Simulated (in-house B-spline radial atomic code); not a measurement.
Response of Rf²⁺ as one setting changes: the share of exact exchange in a PBE hybrid. A dash marks a strongly mixed or unbound state. Computed with an all-electron radial atomic-structure program (B-spline basis): linear response of the closed shell [Rn] 5f14 7s2 with the functional's adiabatic kernel; scalar-relativistic (spin-free one-electron X2C), finite nucleus, no spin-orbit coupling, no double excitations, S, P, D and F terms only; shells from n = 5 respond. Only terms of natural parity with L up to 3 were computed.

Spin-orbit coupling is strong here, so these LS terms don't match observed levels.

```json
{"share of exact exchange in a PBE hybrid": "0", "lowest 1P (eV)": "7s → 7p 8.177", "lowest 3P, Tamm-Dancoff (eV)": "7s → 7p 6.654", "minus highest occupied level (eV)": "20.214", "α (bohr³)": "29.35"}
{"share of exact exchange in a PBE hybrid": "0.1", "lowest 1P (eV)": "7s → 7p 8.111", "lowest 3P, Tamm-Dancoff (eV)": "7s → 7p 6.575", "minus highest occupied level (eV)": "20.505", "α (bohr³)": "29.83"}
{"share of exact exchange in a PBE hybrid": "0.2", "lowest 1P (eV)": "7s → 7p 8.044", "lowest 3P, Tamm-Dancoff (eV)": "7s → 7p 6.495", "minus highest occupied level (eV)": "20.794", "α (bohr³)": "30.33"}
{"share of exact exchange in a PBE hybrid": "0.3", "lowest 1P (eV)": "7s → 7p 7.977", "lowest 3P, Tamm-Dancoff (eV)": "7s → 7p 6.414", "minus highest occupied level (eV)": "21.082", "α (bohr³)": "30.85"}
{"share of exact exchange in a PBE hybrid": "0.4", "lowest 1P (eV)": "?", "lowest 3P, Tamm-Dancoff (eV)": "?", "minus highest occupied level (eV)": "?", "α (bohr³)": "?"}
{"share of exact exchange in a PBE hybrid": "0.5", "lowest 1P (eV)": "7s → 7p 7.839", "lowest 3P, Tamm-Dancoff (eV)": "7s → 7p 6.253", "minus highest occupied level (eV)": "21.654", "α (bohr³)": "31.94"}
{"share of exact exchange in a PBE hybrid": "0.6", "lowest 1P (eV)": "7s → 7p 7.769", "lowest 3P, Tamm-Dancoff (eV)": "7s → 7p 6.173", "minus highest occupied level (eV)": "21.938", "α (bohr³)": "32.51"}
{"share of exact exchange in a PBE hybrid": "0.7", "lowest 1P (eV)": "7s → 7p 7.699", "lowest 3P, Tamm-Dancoff (eV)": "7s → 7p 6.092", "minus highest occupied level (eV)": "22.221", "α (bohr³)": "33.09"}
{"share of exact exchange in a PBE hybrid": "0.8", "lowest 1P (eV)": "7s → 7p 7.628", "lowest 3P, Tamm-Dancoff (eV)": "7s → 7p 6.011", "minus highest occupied level (eV)": "22.502", "α (bohr³)": "33.7"}
{"share of exact exchange in a PBE hybrid": "0.9", "lowest 1P (eV)": "?", "lowest 3P, Tamm-Dancoff (eV)": "?", "minus highest occupied level (eV)": "?", "α (bohr³)": "?"}
{"share of exact exchange in a PBE hybrid": "1", "lowest 1P (eV)": "7s → 7p 7.484", "lowest 3P, Tamm-Dancoff (eV)": "7s → 7p 5.849", "minus highest occupied level (eV)": "23.060", "α (bohr³)": "34.98"}
```

What belongs in the row for 0.4?

lowest 1P (eV): 7s → 7p 7.908; lowest 3P, Tamm-Dancoff (eV): 7s → 7p 6.334; minus highest occupied level (eV): 21.369; α (bohr³): 31.38.

What belongs in the row for 0.9?

lowest 1P (eV): 7s → 7p 7.556; lowest 3P, Tamm-Dancoff (eV): 7s → 7p 5.930; minus highest occupied level (eV): 22.782; α (bohr³): 34.33.

Cost: 4 timed runs behind this took 3.9 to 5.2 s of wall time each, on one thread of Arm Neoverse N1. The hosts were shared with other jobs, which can slow a run.
